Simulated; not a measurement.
Consider the redistribution: `C[Se][GeH2][F]` + `O[SiH2][CH2][GeH3]` → `[F][GeH2][CH2][GeH3]` + `C[Se][SiH2]O`.

Calculated with an electronic-structure code (gas phase, PBE0-D4/def2-TZVP geometries, no zero-point term in ΔE). CBS: MP2 limit from def2 TZ/QZ plus the TZ coupled-cluster correction, frozen cores. Functionals use def2-TZVPP. B3LYP here is the variant with VWN-RPA as its local correlation; programs differ in this. For Ge, Se outer-core shells are correlated without core-valence functions, which leaves a few kJ/mol of doubt a bond. Scalar relativity is left out up to krypton. Each species was taken in one conformer, which may not be the lowest.

`C[Se][GeH2][F]`:

```xyz
9

C    -1.605   -0.113    0.255
Se   -0.077   -1.077    1.008
Ge    1.563   -0.014   -0.242
F     1.738    1.635    0.306
H    -2.493   -0.558    0.701
H    -1.638   -0.239   -0.825
H    -1.551    0.940    0.521
H     2.914   -0.699   -0.009
H     1.149    0.124   -1.715
```

`O[SiH2][CH2][GeH3]`:

Cartesian coordinates in Å:
```
O -1.991 -0.565 -0.578
Si -1.151 -0.397 0.834
C 0.419 0.576 0.605
Ge 1.473 0.012 -0.950
H -2.440 0.203 -0.932
H -2.006 0.258 1.867
H -0.825 -1.780 1.258
H 0.204 1.644 0.503
H 1.039 0.459 1.500
H 0.781 0.463 -2.247
H 2.876 0.645 -0.894
H 1.620 -1.519 -0.965
```

`[F][GeH2][CH2][GeH3]`:

Z-matrix (Å, degrees):
```
Ge
C 1 1.935
F 1 1.748 2 107.1
H 1 1.537 2 112.9 3 115.8
H 1 1.537 2 112.9 3 -115.8
Ge 2 1.960 1 114.2 3 -179.7
H 2 1.092 1 108.5 3 58.8
H 2 1.092 1 108.4 3 -58.2
H 6 1.538 2 109.8 1 60.1
H 6 1.538 2 109.9 1 -59.5
H 6 1.537 2 109.9 1 -179.7
```

`C[Se][SiH2]O`:

```xyz
10

C    -1.580    0.232   -0.816
Se   -1.227    0.114    1.108
Si    1.018    0.055    0.953
O     1.501   -1.284    0.121
H    -1.169   -0.639   -1.319
H    -1.157    1.149   -1.220
H    -2.662    0.247   -0.932
H     1.505    0.042    2.355
H     1.535    1.254    0.236
H     2.234   -1.170   -0.485
```

| level | ΔE (kcal/mol) |
| --- | --- |
| B3LYP-D4 | 3.3 |
| ωB97M-V | 2.6 |
| B2PLYP | 2.5 |
| SCS-MP2/def2-TZVPP | 1.7 |
| CCSD/def2-TZVPP | 1.8 |
| CCSD(T)/def2-TZVPP | 1.8 |
| MP2/def2-QZVPP | 1.1 |
| HF/CBS(def2) | 2.8 |

Q: What does CCSD(T)/CBS give? (Estimate.)

A: The calculation gave: +1.4 kcal/mol. The listed levels differ from it by 1.9, 1.2, 1.1, 0.3, 0.4, 0.4, -0.3, 1.4 kcal/mol.

Largest T1 diagnostic among the species: 0.011.

In def2-TZVPP, CCSD(T) changes the Hartree–Fock value by −1.1 kcal/mol (the triples alone add −0.0 kcal/mol) and MP2 changes it by −1.5 kcal/mol.

CCSD(T)/CBS has its own doubt, a few kJ/mol and more with outer-core shells, so smaller differences from it don't rank the levels.

Wall-clock times of runs on species here (9 to 12 atoms): PBE0-D4/def2-TZVPP single point (4 runs), 2.5 to 6.5 s each on 2 to 4 threads; B3LYP-D4/def2-TZVPP single point (4 runs), 3.7 to 10 s each on 2 to 4 threads; wB97M-V/def2-TZVPP single point (4 runs), 7.5 to 25 s each on 2 to 4 threads; MP2/def2-QZVPP single point (4 runs), 4.8 to 52 s each on 2 to 4 threads, plus one NVIDIA H100 GPU for one of the runs; CCSD(T)/def2-TZVPP single point (4 runs), 3.4 s to 6.7 min each on 2 to 4 threads, plus one NVIDIA H100 GPU for one of the runs; PBE0-D4/def2-TZVP vibrational analysis (2 runs), 93 s to 4.9 min each on 4 threads. They ran on various AMD EPYC, Arm Neoverse and Intel Xeon processors (where recorded). Some hosts and some GPUs were shared, and the program was a development build.
